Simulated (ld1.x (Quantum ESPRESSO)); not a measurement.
## Pseudopotential generation for Mo (Z = 42): TM, PBEsol, fully relativistic.

Input for ld1.x (Quantum ESPRESSO) 7.5:

```
&input
   title='Mo', zed=42., rel=2, dft='PBESOL', iswitch=3,
   config='[Kr] 4d5 5s0.5 5p0.5', rel_dist='average',
   nld=5, rlderiv=2.70, eminld=-7.0, emaxld=5.0, deld=0.02
 /
 &inputp
   pseudotype=2, tm=.true., lloc=0,
   nlcc=.false.,
   file_pseudopw='Mo.UPF', file_wfcaegen='ae.wfc', file_wfcncgen='nc.wfc', file_beta='beta', file_chi='chi'
 /
3
4P  2  1   6.00   0.00  1.80  1.80  0.0
4D  3  2   5.00   0.00  2.50  2.50  0.0
4S  1  0   2.00   0.00  1.75  1.75  0.0
 &test
   configts(1)='4s2 4p6 4d5 5s0.5 5p0.5'
 /
```

Command:

```bash
ld1.x < Mo.in > Mo.out
```

The program printed (shortened: banner, matrices, multipoles, cross overlaps and the repeated all-electron block are left out):

```
Program LD1 v.7.5
     --------------------------- All-electron run ----------------------------

     Mo
     dirac relativistic calculation

     atomic number is 42.00
     dft =PBESOL   lsd =0 sic =0 latt =0  beta=0.20 tr2=1.0E-14
     Exchange-correlation= PBESOL
                           (   1   4  10   8   0   0   0)
     mesh =1229 r(mesh) = 100.71859 a.u. xmin = -7.00 dx = 0.01250
     1 Ry =  13.60569312 eV, c = 137.03599908

     n l j   nl                  e(Ry)          e(Ha)          e(eV)
     Spin orbit split results
     1 0 0.5 1S 1( 2.00)     -1455.3792      -727.6896    -19801.4434
     2 0 0.5 2S 1( 2.00)      -205.5631      -102.7816     -2796.8286
     2 1 0.5 2P 1( 2.00)      -189.1442       -94.5721     -2573.4374
     2 1 1.5 2P 1( 4.00)      -181.3196       -90.6598     -2466.9792
     3 0 0.5 3S 1( 2.00)       -35.0136       -17.5068      -476.3844
     3 1 0.5 3P 1( 2.00)       -28.7672       -14.3836      -391.3975
     3 1 1.5 3P 1( 4.00)       -27.4785       -13.7392      -373.8635
     4 0 0.5 4S 1( 2.00)        -4.7757        -2.3878       -64.9763
     4 1 0.5 4P 1( 2.00)        -3.0031        -1.5015       -40.8590
     4 1 1.5 4P 1( 4.00)        -2.8198        -1.4099       -38.3647
     3 2 1.5 3D 1( 4.00)       -16.4266        -8.2133      -223.4956
     3 2 2.5 3D 1( 6.00)       -16.1825        -8.0913      -220.1747
     4 2 1.5 4D 1( 2.00)        -0.3350        -0.1675        -4.5583
     4 2 2.5 4D 1( 3.00)        -0.3198        -0.1599        -4.3511
     5 0 0.5 5S 1( 0.50)        -0.3377        -0.1689        -4.5950
     5 1 0.5 5P 1( 0.17)        -0.1084        -0.0542        -1.4755
     5 1 1.5 5P 1( 0.33)        -0.1008        -0.0504        -1.3710
     Averaged results
     1 0     1S 1( 2.00)     -1455.3792      -727.6896    -19801.4434
     2 0     2S 1( 2.00)      -205.5631      -102.7816     -2796.8286
     2 1     2P 1( 6.00)      -183.9278       -91.9639     -2502.4653
     3 0     3S 1( 2.00)       -35.0136       -17.5068      -476.3844
     3 1     3P 1( 6.00)       -27.9080       -13.9540      -379.7082
     4 0     4S 1( 2.00)        -4.7757        -2.3878       -64.9763
     4 1     4P 1( 6.00)        -2.8809        -1.4404       -39.1961
     3 2     3D 1(10.00)       -16.2802        -8.1401      -221.5031
     4 2     4D 1( 5.00)        -0.3259        -0.1629        -4.4340
     5 0     5S 1( 0.50)        -0.3377        -0.1689        -4.5950
     5 1     5P 1( 0.50)        -0.1033        -0.0517        -1.4058

     final scf error:  3.4E-15 reached in  30 iterations

     Etot =   -8093.926609 Ry,   -4046.963305 Ha, -110123.481607 eV

     Ekin =    8392.153904 Ry,    4196.076952 Ha,  114181.070658 eV
     Encl =  -19558.860268 Ry,   -9779.430134 Ha, -266111.850644 eV
     Eh   =    3315.677962 Ry,    1657.838981 Ha,   45112.096851 eV
     Exc  =    -242.898208 Ry,    -121.449104 Ha,   -3304.798471 eV

     normalization and overlap integrals

     s(1S/1S) =  1.000000  <r> =   0.0352  <r2> =    0.0017  r(max) =   0.0229
     s(2S/2S) =  1.000000  <r> =   0.1535  <r2> =    0.0278  r(max) =   0.1303
     s(2P/2P) =  1.000000  <r> =   0.1308  <r2> =    0.0210  r(max) =   0.1015
     s(2P/2P) =  1.000000  <r> =   0.1354  <r2> =    0.0224  r(max) =   0.1054
     s(3S/3S) =  1.000000  <r> =   0.4290  <r2> =    0.2110  r(max) =   0.3819
     s(3P/3P) =  1.000000  <r> =   0.4236  <r2> =    0.2091  r(max) =   0.3724
     s(3P/3P) =  1.000000  <r> =   0.4341  <r2> =    0.2194  r(max) =   0.3819
     s(4S/4S) =  1.000000  <r> =   1.1075  <r2> =    1.3920  r(max) =   0.9874
     s(4P/4P) =  1.000000  <r> =   1.2167  <r2> =    1.7006  r(max) =   1.0511
     s(4P/4P) =  1.000000  <r> =   1.2483  <r2> =    1.7906  r(max) =   1.0777
     s(3D/3D) =  1.000000  <r> =   0.4134  <r2> =    0.2057  r(max) =   0.3206
     s(3D/3D) =  1.000000  <r> =   0.4169  <r2> =    0.2090  r(max) =   0.3246
     s(4D/4D) =  1.000000  <r> =   1.9572  <r2> =    4.8197  r(max) =   1.3838
     s(4D/4D) =  1.000000  <r> =   1.9871  <r2> =    4.9784  r(max) =   1.3838
     s(5S/5S) =  1.000000  <r> =   3.5300  <r2> =   14.3441  r(max) =   2.9295
     s(5P/5P) =  1.000000  <r> =   5.0686  <r2> =   30.4252  r(max) =   3.9053
     s(5P/5P) =  1.000000  <r> =   5.2415  <r2> =   32.5448  r(max) =   4.0545

     ------------------------ End of All-electron run ------------------------

     --------------------- Generating NC pseudopotential ---------------------

      Generating local pot.: lloc=0, matching radius rcloc =   1.7500

     Fully relativistic calculation: |psi|^2

     Wfc 4P LC norm =  0.99975836 SC norm =  0.00024160 missing  0.00000004

     Wfc 4P LC norm =  0.99976875 SC norm =  0.00023111 missing  0.00000014

     Wfc 4D LC norm =  0.99989248 SC norm =  0.00010750 missing  0.00000002

     Wfc 4D LC norm =  0.99989512 SC norm =  0.00010201 missing  0.00000287

      Wfc   4P  rcut= 1.799  Using Troullier-Martins method

      Wfc   4P  rcut= 1.799  Using Troullier-Martins method

      Wfc   4D  rcut= 2.490  Using Troullier-Martins method

      Wfc   4D  rcut= 2.490  Using Troullier-Martins method

     ------------------- End of pseudopotential generation -------------------

     Computing logarithmic derivative in   2.70094
     Message from routine run_pseudo:
     Warning: convergence not achieved
     Computing logarithmic derivative in   2.70094
     Computing the partial wave expansion
       no projector for channel:   0
     R is outside the sphere for l=    1 j= 0.50
     R is outside the sphere for l=    1 j= 1.50
     R is outside the sphere for l=    2 j= 1.50
     R is outside the sphere for l=    2 j= 2.50

     ---------------------- Testing the pseudopotential ----------------------

     Mo
     dirac relativistic calculation

     atomic number is 42.00   valence charge is 14.00
     dft =PBESOL   lsd =0 sic =0 latt =0  beta=0.20 tr2=1.0E-14
     mesh =1229 r(mesh) = 100.71859 xmin = -7.00 dx = 0.01250

     n l  j  nl             e AE (Ry)       e PS (Ry)    De AE-PS (Ry)
     1 0 0.5 4S   1( 2.00)       -4.77567       -4.77567       -0.00000
     2 1 0.5 4P   1( 2.00)       -3.00308       -3.00308        0.00000
     2 1 1.5 4P   1( 4.00)       -2.81975       -2.81976        0.00001
     3 2 1.5 4D   1( 2.00)       -0.33503       -0.33503       -0.00000
     3 2 2.5 4D   1( 3.00)       -0.31980       -0.31980        0.00000
     2 0 0.5 5S   1( 0.50)       -0.33772       -0.41418        0.07645  !
     3 1 0.5 5P   1( 0.17)       -0.10844       -0.12048        0.01204  !
     3 1 1.5 5P   1( 0.33)       -0.10077       -0.11348        0.01271  !

     eps = 4.7E-12  iter =201

     Etot =   -8093.926609 Ry,   -4046.963305 Ha, -110123.481607 eV
     Etotps =  -136.518642 Ry,     -68.259321 Ha,   -1857.430748 eV

     Ekin =      43.712151 Ry,      21.856076 Ha,     594.734119 eV
     Encl =    -274.091818 Ry,    -137.045909 Ha,   -3729.209166 eV
     Ehrt =     112.405769 Ry,      56.202885 Ha,    1529.358399 eV
     Ecxc =     -15.028151 Ry,      -7.514075 Ha,    -204.468410 eV
     Epseu=      -3.516593 Ry,      -1.758297 Ha,     -47.845690 eV

     ---------------------- End of pseudopotential test ----------------------
```

Generation and configuration tests took about 4.7 s on one core of a shared server CPU.

Transferability test of the new file with ld1.x, input:

```
&input
   title='Mo', zed=42., rel=2, dft='PBESOL', iswitch=2,
   config='[Kr] 4d5 5s0.5 5p0.5', rel_dist='average'
 /
 &test
   file_pseudo='Mo.UPF', nconf=8,
   configts(1)='4s2 4p6 4d5 5s0.5 5p0.5',
   configts(2)='4s2 4p6 4d5 5s1 5p0',
   configts(3)='4s2 4p6 4d5 5s0 5p0',
   configts(4)='4s2 4p6 4d4 5s0 5p0',
   configts(5)='4s2 4p6 4d3 5s0 5p0',
   configts(6)='4s2 4p6 4d6 5s0 5p0',
   configts(7)='4s2 4p6 4d5.5 5s0.5 5p0',
   configts(8)='4s2 4p6 4d5 5s0 5p1'
 /
```

```bash
ld1.x < Mo.test.in > Mo.test.out
```

Pseudopotential blocks of its output, shortened (energy terms left out; the distinct warnings before each block abridged to one line each):

```
     Warning: convergence not achieved
     ---------------------- Testing the pseudopotential ----------------------

     n l  j  nl             e AE (Ry)       e PS (Ry)    De AE-PS (Ry)
     1 0 0.5 4S   1( 2.00)       -4.77567       -4.77567       -0.00000
     2 1 0.5 4P   1( 2.00)       -3.00308       -3.00308        0.00000
     2 1 1.5 4P   1( 4.00)       -2.81975       -2.81976        0.00001
     3 2 1.5 4D   1( 2.00)       -0.33503       -0.33503       -0.00000
     3 2 2.5 4D   1( 3.00)       -0.31980       -0.31980        0.00000
     2 0 0.5 5S   1( 0.50)       -0.33772       -0.41418        0.07645  !
     3 1 0.5 5P   1( 0.17)       -0.10844       -0.12048        0.01204  !
     3 1 1.5 5P   1( 0.33)       -0.10077       -0.11348        0.01271  !

     eps = 5.3E-13  iter =201

     Etot =   -8093.926609 Ry,   -4046.963305 Ha, -110123.481607 eV
     Etotps =  -136.518642 Ry,     -68.259321 Ha,   -1857.430748 eV

     ---------------------- End of pseudopotential test ----------------------

          Warning: convergence not achieved
     ---------------------- Testing the pseudopotential ----------------------

     n l  j  nl             e AE (Ry)       e PS (Ry)    De AE-PS (Ry)
     1 0 0.5 4S   1( 2.00)       -4.72377       -4.71044       -0.01333  !
     2 1 0.5 4P   1( 2.00)       -2.95074       -2.93871       -0.01204  !
     2 1 1.5 4P   1( 4.00)       -2.76730       -2.75558       -0.01172  !
     3 2 1.5 4D   1( 2.00)       -0.28615       -0.27852       -0.00764  !
     3 2 2.5 4D   1( 3.00)       -0.27115       -0.26363       -0.00752  !
     2 0 0.5 5S   1( 1.00)       -0.30271       -0.37159        0.06887  !
     3 1 0.5 5P   1( 0.00)       -0.07929       -0.08767        0.00838  !
     3 1 1.5 5P   1( 0.00)       -0.07209       -0.08113        0.00904  !

     eps = 5.5E-12  iter =201

     Etot =   -8094.042193 Ry,   -4047.021096 Ha, -110125.054196 eV
     Etotps =  -136.665213 Ry,     -68.332607 Ha,   -1859.424951 eV
     dEtot_ae =      -0.115583 Ry
     dEtot_ps =      -0.146571 Ry,   Delta E=       0.030988 Ry

     ---------------------- End of pseudopotential test ----------------------

          Warning: convergence not achieved
     ---------------------- Testing the pseudopotential ----------------------

     n l  j  nl             e AE (Ry)       e PS (Ry)    De AE-PS (Ry)
     1 0 0.5 4S   1( 2.00)       -5.21998       -5.25986        0.03988  !
     2 1 0.5 4P   1( 2.00)       -3.44933       -3.48680        0.03747  !
     2 1 1.5 4P   1( 4.00)       -3.26651       -3.30344        0.03693  !
     3 2 1.5 4D   1( 2.00)       -0.77500       -0.80431        0.02931  !
     3 2 2.5 4D   1( 3.00)       -0.75912       -0.78821        0.02909  !
     2 0 0.5 5S   1( 0.00)       -0.72013       -0.83473        0.11461  !
     3 1 0.5 5P   1( 0.00)       -0.43628       -0.47337        0.03709  !
     3 1 1.5 5P   1( 0.00)       -0.42299       -0.46199        0.03900  !

     eps = 1.7E-12  iter =201

     Etot =   -8093.534664 Ry,   -4046.767332 Ha, -110118.148924 eV
     Etotps =  -136.067283 Ry,     -68.033642 Ha,   -1851.289703 eV
     dEtot_ae =       0.391945 Ry
     dEtot_ps =       0.451358 Ry,   Delta E=      -0.059414 Ry

     ---------------------- End of pseudopotential test ----------------------

          ---------------------- Testing the pseudopotential ----------------------

     n l  j  nl             e AE (Ry)       e PS (Ry)    De AE-PS (Ry)
     1 0 0.5 4S   1( 2.00)       -6.07457       -6.11435        0.03978  !
     2 1 0.5 4P   1( 2.00)       -4.29320       -4.33223        0.03902  !
     2 1 1.5 4P   1( 4.00)       -4.10729       -4.14612        0.03883  !
     3 2 1.5 4D   1( 1.60)       -1.54070       -1.57433        0.03364  !
     3 2 2.5 4D   1( 2.40)       -1.52220       -1.55580        0.03360  !
     2 0 0.5 5S   1( 0.00)       -1.29430       -1.45773        0.16343  !
     3 1 0.5 5P   1( 0.00)       -0.93620       -0.99913        0.06292  !
     3 1 1.5 5P   1( 0.00)       -0.91477       -0.98346        0.06869  !

     eps = 7.2E-15  iter = 55

     Etot =   -8092.398792 Ry,   -4046.199396 Ha, -110102.694588 eV
     Etotps =  -134.899544 Ry,     -67.449772 Ha,   -1835.401802 eV
     dEtot_ae =       1.527818 Ry
     dEtot_ps =       1.619098 Ry,   Delta E=      -0.091280 Ry

     ---------------------- End of pseudopotential test ----------------------

          Warning: convergence not achieved
     ---------------------- Testing the pseudopotential ----------------------

     n l  j  nl             e AE (Ry)       e PS (Ry)    De AE-PS (Ry)
     1 0 0.5 4S   1( 2.00)       -7.06970       -7.10181        0.03212  !
     2 1 0.5 4P   1( 2.00)       -5.27146       -5.30515        0.03368  !
     2 1 1.5 4P   1( 4.00)       -5.08070       -5.11482        0.03413  !
     3 2 1.5 4D   1( 1.20)       -2.42903       -2.46120        0.03217  !
     3 2 2.5 4D   1( 1.80)       -2.40781       -2.44039        0.03258  !
     2 0 0.5 5S   1( 0.00)       -1.95059       -2.17392        0.22333  !
     3 1 0.5 5P   1( 0.00)       -1.52458       -1.62085        0.09627  !
     3 1 1.5 5P   1( 0.00)       -1.49477       -1.60356        0.10879  !

     eps = 2.5E-12  iter =201

     Etot =   -8090.434802 Ry,   -4045.217401 Ha, -110075.973145 eV
     Etotps =  -132.902061 Ry,     -66.451031 Ha,   -1808.224658 eV
     dEtot_ae =       3.491808 Ry
     dEtot_ps =       3.616581 Ry,   Delta E=      -0.124773 Ry

     ---------------------- End of pseudopotential test ----------------------

          Warning: convergence not achieved
     ---------------------- Testing the pseudopotential ----------------------

     n l  j  nl             e AE (Ry)       e PS (Ry)    De AE-PS (Ry)
     1 0 0.5 4S   1( 2.00)       -4.56548       -4.59603        0.03054  !
     2 1 0.5 4P   1( 2.00)       -2.79878       -2.82621        0.02742  !
     2 1 1.5 4P   1( 4.00)       -2.61713       -2.64392        0.02679  !
     3 2 1.5 4D   1( 2.40)       -0.17801       -0.19683        0.01882  !
     3 2 2.5 4D   1( 3.60)       -0.16457       -0.18315        0.01858  !
     2 0 0.5 5S   1( 0.00)       -0.25440       -0.33016        0.07575  !
     3 1 0.5 5P   1( 0.00)       -0.05502       -0.07078        0.01576  !
     3 1 1.5 5P   1( 0.00)       -0.04965       -0.06454        0.01489  !

     eps = 8.2E-13  iter =201

     Etot =   -8093.985356 Ry,   -4046.992678 Ha, -110124.280894 eV
     Etotps =  -136.542475 Ry,     -68.271237 Ha,   -1857.755012 eV
     dEtot_ae =      -0.058747 Ry
     dEtot_ps =      -0.023833 Ry,   Delta E=      -0.034914 Ry

     ---------------------- End of pseudopotential test ----------------------

          Warning: convergence not achieved
     ---------------------- Testing the pseudopotential ----------------------

     n l  j  nl             e AE (Ry)       e PS (Ry)    De AE-PS (Ry)
     1 0 0.5 4S   1( 2.00)       -4.63874       -4.64969        0.01095  !
     2 1 0.5 4P   1( 2.00)       -2.86916       -2.87898        0.00982  !
     2 1 1.5 4P   1( 4.00)       -2.68669       -2.69631        0.00962  !
     3 2 1.5 4D   1( 2.20)       -0.22767       -0.23482        0.00715  !
     3 2 2.5 4D   1( 3.30)       -0.21347       -0.22054        0.00708  !
     2 0 0.5 5S   1( 0.50)       -0.27690       -0.34948        0.07258  !
     3 1 0.5 5P   1( 0.00)       -0.06594       -0.07829        0.01236  !
     3 1 1.5 5P   1( 0.00)       -0.05969       -0.07234        0.01264  !

     eps = 5.2E-12  iter =201

     Etot =   -8094.021133 Ry,   -4047.010567 Ha, -110124.767670 eV
     Etotps =  -136.608786 Ry,     -68.304393 Ha,   -1858.657224 eV
     dEtot_ae =      -0.094524 Ry
     dEtot_ps =      -0.090144 Ry,   Delta E=      -0.004380 Ry

     ---------------------- End of pseudopotential test ----------------------

          Warning: convergence not achieved
     ---------------------- Testing the pseudopotential ----------------------

     n l  j  nl             e AE (Ry)       e PS (Ry)    De AE-PS (Ry)
     1 0 0.5 4S   1( 2.00)       -4.82416       -4.83746        0.01330  !
     2 1 0.5 4P   1( 2.00)       -3.05195       -3.06395        0.01199  !
     2 1 1.5 4P   1( 4.00)       -2.86872       -2.88037        0.01166  !
     3 2 1.5 4D   1( 2.00)       -0.38007       -0.38745        0.00738  !
     3 2 2.5 4D   1( 3.00)       -0.36463       -0.37190        0.00727  !
     2 0 0.5 5S   1( 0.00)       -0.36865       -0.45227        0.08362  !
     3 1 0.5 5P   1( 0.33)       -0.13407       -0.14937        0.01530  !
     3 1 1.5 5P   1( 0.67)       -0.12589       -0.14188        0.01599  !

     eps = 2.8E-12  iter =201

     Etot =   -8093.807970 Ry,   -4046.903985 Ha, -110121.867435 eV
     Etotps =  -136.367045 Ry,     -68.183523 Ha,   -1855.368173 eV
     dEtot_ae =       0.118639 Ry
     dEtot_ps =       0.151597 Ry,   Delta E=      -0.032957 Ry

     ---------------------- End of pseudopotential test ----------------------
```
